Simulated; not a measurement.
Reactions of `BC=CCC`.

Isolated molecules relaxed with PBE0-D4/def2-TZVP; ΔE leaves out vibrations. CBS: MP2 limit from def2 TZ/QZ plus the TZ coupled-cluster correction, frozen cores. This one scheme is used for every species, atoms too. Double bonds are as drawn, so ΔE can hold a change between cis and trans. DFT in def2-TZVPP. No spin–orbit coupling; open shells (•) take unrestricted orbitals. Spin–orbit coupling would lower the free atoms: a little for B, C. def2 core potentials past Kr. Bonds to Br, Ge, Hf, Se are less sure, by a few kJ/mol each and by 10 to 20 or more in all where they break to atoms, as the def2 sets lack core-valence functions. Scalar relativity is left out up to krypton. One conformer a species, not always the lowest.

```json
{"reaction": "`B/C=C/CC` + `CC1=CS1` → `BC1=C(C)S1` + `C=CCC`", "CCSD(T)/CBS(def2) (eV)": "-0.41"}
{"reaction": "`B/C=C/CC` + H₂ → `C=CCC` + BH₃", "CCSD(T)/CBS(def2) (eV)": "0.19"}
{"reaction": "`B/C=C/CC` + `[NH2][Hf]([OH])([OH])[OH]` → `C[O][Hf]([NH2])([OH])[OH]` + `B/C=C/C`", "CCSD(T)/CBS(def2) (eV)": "?"}
{"reaction": "`B/C=C/CC` + CH₃NH₂ → `BNC` + `C=CCC`", "CCSD(T)/CBS(def2) (eV)": "-1.30"}
{"reaction": "`B/C=C/CC` + HBr → `CC/C=C\\Br` + BH₃", "CCSD(T)/CBS(def2) (eV)": "0.88"}
{"reaction": "`B/C=C/CC` → `BC1(C)CC1`", "CCSD(T)/CBS(def2) (eV)": "0.31"}
{"reaction": "`B/C=C/CC` → B• + 4 C• + 9 H•", "CCSD(T)/CBS(def2) (eV)": "?"}
{"reaction": "`B/C=C/CC` + `Cl[SiH2][SeH]` → `B[Se][SiH2]Cl` + `C=CCC`", "CCSD(T)/CBS(def2) (eV)": "-0.64"}
{"reaction": "`B/C=C/CC` + `O[CH2][GeH3]` → `BO[CH2][GeH3]` + `C=CCC`", "CCSD(T)/CBS(def2) (eV)": "?"}
{"reaction": "`B/C=C/CC` + `B1N[SiH2]1` → `BN1B[SiH2]1` + `C=CCC`", "CCSD(T)/CBS(def2) (eV)": "-0.59"}
```

Fill in the missing values. (Estimate.)

The calculation gave: `B/C=C/CC` + `[NH2][Hf]([OH])([OH])[OH]` → `C[O][Hf]([NH2])([OH])[OH]` + `B/C=C/C`: +0.52 eV; `B/C=C/CC` → B• + 4 C• + 9 H•: +57.64 eV; `B/C=C/CC` + `O[CH2][GeH3]` → `BO[CH2][GeH3]` + `C=CCC`: -1.23 eV.

Largest T1 diagnostic: 0.018, for `BC1=C(C)S1`.

Wall times of runs on species here (2 to 14 atoms): PBE0-D4/def2-TZVPP single point (20 runs), 0.05 to 5.5 s each on 2 to 4 threads, plus one NVIDIA H100 GPU for one of the runs; PBE0-D4/def2-TZVP vibrational analysis (16 runs), 0.15 s to 3.8 min each on 2 to 4 threads, plus one NVIDIA H100 GPU for one of the runs. They ran on various AMD EPYC, Arm Neoverse and Intel Xeon processors (where recorded). Some hosts and some GPUs were shared with other jobs. The program was a development build.
